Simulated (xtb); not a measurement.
xtb input (GFN2-xTB):

```bash
xtb mol.xyz --gfn 2 --sp --chrg -1 --uhf 2
```
mol.xyz:
```
1

La     0.00000000     0.00000000     0.00000000
```

End of the output:

```
         :::::::::::::::::::::::::::::::::::::::::::::::::::::
         ::                     SUMMARY                     ::
         :::::::::::::::::::::::::::::::::::::::::::::::::::::
         :: total energy              -1.357574045130 Eh    ::
         :: gradient norm              0.000000000000 Eh/a0 ::
         :: HOMO-LUMO gap              0.000000000000 eV    ::
Note: The following floating-point exceptions are signalling: IEEE_DENORMAL
normal termination of xtb
         ::.................................................::
         :: SCC energy                -1.357574045130 Eh    ::
         :: -> isotropic ES           -0.035083209408 Eh    ::
         :: -> anisotropic ES          0.000000000000 Eh    ::
         :: -> anisotropic XC         -0.000000000000 Eh    ::
         :: -> dispersion              0.000000000000 Eh    ::
         :: repulsion energy           0.000000000000 Eh    ::
         :: add. restraining           0.000000000000 Eh    ::
         :: total charge              -1.000000000163 e     ::
         :::::::::::::::::::::::::::::::::::::::::::::::::::::

           -------------------------------------------------
          |                Property Printout                |
           -------------------------------------------------

    * Orbital Energies and Occupations

         #    Occupation            Energy/Eh            Energy/eV
      -------------------------------------------------------------
         1        0.8000           -0.2065417              -5.6203
         2        0.8000           -0.2065417              -5.6203
         3        0.8000           -0.2065417              -5.6203 (HOMO)
         4        0.8000           -0.2065417              -5.6203 (LUMO)
         5        0.8000           -0.2065417              -5.6203
         6                         -0.1717469              -4.6735
         7                          0.1536094               4.1799
         8                          0.1536094               4.1799
         9                          0.1536094               4.1799
      -------------------------------------------------------------
                  HL-Gap            0.0000000 Eh            0.0000 eV
             Fermi-level           -0.2070076 Eh           -5.6330 eV

     #   Z          covCN         q      C6AA      α(0)
     1  57 La       0.000    -1.000  4617.445   227.014

 Mol. C6AA /au·bohr⁶  :       4617.445205
 Mol. C8AA /au·bohr⁸  :    1211440.561212
 Mol. α(0) /au        :        227.014111

Wiberg/Mayer (AO) data.
largest (>0.10) Wiberg bond orders for each atom

 ---------------------------------------------------------------------------
     #   Z sym  total        # sym  WBO       # sym  WBO       # sym  WBO
 ---------------------------------------------------------------------------
     1  57 La   0.000
 ---------------------------------------------------------------------------

molecular dipole:
                 x           y           z       tot (Debye)
 q only:        0.000       0.000       0.000
   full:        0.000       0.000       0.000       0.000
molecular quadrupole (traceless):
                xx          xy          yy          xz          yz          zz
 q only:        0.000       0.000       0.000       0.000       0.000       0.000
  q+dip:        0.000       0.000       0.000       0.000       0.000       0.000
   full:       -0.000       0.000       0.000       0.000       0.000       0.000

           -------------------------------------------------
          | TOTAL ENERGY               -1.357574045130 Eh   |
          | GRADIENT NORM               0.000000000000 Eh/α |
          | HOMO-LUMO GAP               0.000000000000 eV   |
           -------------------------------------------------

------------------------------------------------------------------------
------------------------------------------------------------------------
 total:
 SCF:
```
